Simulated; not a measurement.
Another site gives an ion 2.66 eV lower (`c1cc[nH+]cc1`) at the level frozen-core CCSD(T)/cc-pVTZ // PBE0-D4/def2-TZVP.

A geometry relaxed with PBE0-D4/def2-TZVP, charge 1, multiplicity 1:

```xyz
12

C     -1.3045    -0.2661     0.0770
C      1.0895    -0.7443    -0.0175
C      1.2618     0.6272    -0.0924
H      2.2611     1.0472    -0.1619
H     -0.4264    -2.2664     0.1306
H     -1.9593    -0.4611     0.9542
C      0.1449     1.5214    -0.0808
H     -2.0411    -0.5416    -0.7090
H      1.9364    -1.4193    -0.0265
H      0.3190     2.5923    -0.1410
C     -0.2052    -1.2046     0.0684
N     -1.0762     1.1154    -0.0011
```

Problem. Write the SMILES of this molecule.

Solution. `C1=CC[N+]C=C1`
